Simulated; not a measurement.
Reactions of AlH$_{3}$SSi, SMILES `[AlH]1[SiH2][S]1`.

Gas-phase electronic energies from the program, PBE0-D4/def2-TZVP geometries. CCSD(T)/CBS is the MP2 limit (def2-TZVPP, def2-QZVPP) plus CCSD(T) − MP2 in def2-TZVPP, frozen cores. Functionals use def2-TZVPP. def2 core potentials past Kr. For Br, Ge, Sn outer-core shells are correlated without core-valence functions, which leaves a few kJ/mol of doubt a bond. Scalar relativity is left out up to krypton. Each species was taken in one conformer, which may not be the lowest. Close contacts that the SMILES don't draw, and that count in the energies: H···Al 2.02 Å in `B[NH][Al]([F])[SH]`.

```json
{"reaction": "`[AlH]1[SiH2][S]1` + `O=C=[N][SnH2][Cl]` → `Cl[SiH]1[AlH][S]1` + `O=C=[N][SnH3]`", "CCSD(T)/CBS(def2) (kcal/mol)": "?"}
{"reaction": "`[AlH]1[SiH2][S]1` + `CN([SiH3])CF` → `[SiH3][SiH]1[AlH][S]1` + `CNCF`", "CCSD(T)/CBS(def2) (kcal/mol)": "6.5"}
{"reaction": "`[AlH]1[SiH2][S]1` + `Fc1cccs1` → `[F][Al]1[SiH2][S]1` + `c1ccsc1`", "CCSD(T)/CBS(def2) (kcal/mol)": "-65.9"}
{"reaction": "`[AlH]1[SiH2][S]1` + `CB(Br)CF` → `[Br][Al]1[SiH2][S]1` + `CBCF`", "CCSD(T)/CBS(def2) (kcal/mol)": "-14.0"}
{"reaction": "`[AlH]1[SiH2][S]1` + `B[NH][Al]([F])[SH]` → `[BH2][Al]1[SiH2][S]1` + `[NH2][Al]([F])[SH]`", "CCSD(T)/CBS(def2) (kcal/mol)": "33.1"}
{"reaction": "`[AlH]1[SiH2][S]1` + `[CH3][Ge]([NH2])([NH2])[NH2]` → `[NH2][Al]1[SiH2][S]1` + `[CH3][GeH]([NH2])[NH2]`", "CCSD(T)/CBS(def2) (kcal/mol)": "?"}
```

(1) Fill in the missing values. (Best estimate.)

Largest T1 diagnostic: 0.016, for `[BH2][Al]1[SiH2][S]1`.

Answers

(1) The calculation gave: `[AlH]1[SiH2][S]1` + `O=C=[N][SnH2][Cl]` → `Cl[SiH]1[AlH][S]1` + `O=C=[N][SnH3]`: -0.6 kcal/mol; `[AlH]1[SiH2][S]1` + `[CH3][Ge]([NH2])([NH2])[NH2]` → `[NH2][Al]1[SiH2][S]1` + `[CH3][GeH]([NH2])[NH2]`: -14.4 kcal/mol.

Wall-clock times of runs on species here (6 to 14 atoms): PBE0-D4/def2-TZVPP single point (19 runs), 1 to 8 s each on 2 to 4 threads, plus one NVIDIA H100 GPU for one of the runs; PBE0-D4/def2-TZVP vibrational analysis (15 runs), 39 s to 3.4 min each on 2 to 4 threads. They ran on various AMD EPYC, Arm Neoverse and Intel Xeon processors (where recorded). Some hosts and some GPUs were shared, so the times are rough. The program was a development build.
